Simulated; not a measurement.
The numbers below are computed, except where a source is named.
Species: Ba2+. Configuration: [Xe] (the NIST ground configuration).

Code: a radial shooting solver on a logarithmic mesh with Libxc functionals. Model: scalar-relativistic Kohn-Sham, PBEsol, spin-polarised, spherical densities, point nucleus.

Energy parts (hartree):
| part | energy |
|---|---|
| total | -8131.8006 |
| kinetic | 8584.1945 |
| electron-nucleus | -19655.4118 |
| Hartree | 3133.3802 |
| exchange-correlation | -193.9635 |

Orbitals (lengths in bohr, moments of r in powers of bohr; r(90%) holds 90 % of the orbital's charge):
1s: occ. 2; eigenvalue (hartree) -1369.109; r(90%) 0.0461; <1/r> 60.68; <r> 0.02559
2s: occ. 2; eigenvalue (hartree) -216.8009; r(90%) 0.170; <1/r> 13.95; <r> 0.1098
2p: occ. 6; eigenvalue (hartree) -194.4820; r(90%) 0.157; <1/r> 13.27; <r> 0.09621
3s: occ. 2; eigenvalue (hartree) -46.11909; r(90%) 0.429; <1/r> 5.041; <r> 0.2921
3p: occ. 6; eigenvalue (hartree) -38.96501; r(90%) 0.435; <1/r> 4.782; <r> 0.2901
3d: occ. 10; eigenvalue (hartree) -28.56881; r(90%) 0.418; <1/r> 4.534; <r> 0.2667
4s: occ. 2; eigenvalue (hartree) -9.41108; r(90%) 0.969; <1/r> 2.084; <r> 0.6740
4p: occ. 6; eigenvalue (hartree) -7.10276; r(90%) 1.04; <1/r> 1.920; <r> 0.7157
4d: occ. 10; eigenvalue (hartree) -3.75186; r(90%) 1.21; <1/r> 1.655; <r> 0.8005
4f: occ. 0; eigenvalue (hartree) -0.38174; r(90%) 2.70; <1/r> 0.9601; <r> 1.480
5s: occ. 2; eigenvalue (hartree) -1.69153; r(90%) 2.34; <1/r> 0.8081; <r> 1.631
5p: occ. 6; eigenvalue (hartree) -1.13650; r(90%) 2.75; <1/r> 0.6873; <r> 1.892
5d: occ. 0; eigenvalue (hartree) -0.47234; r(90%) 4.21; <1/r> 0.4587; <r> 2.787
6s: occ. 0; eigenvalue (hartree) -0.44847; r(90%) 5.57; <1/r> 0.3259; <r> 3.918

The highest occupied level is 5p at -30.926 eV. The density falls to 0.001 e/bohr^3 at r = 3.73 bohr.

Run time: the run behind this took 0.35 s of wall time on one thread (processor not recorded).
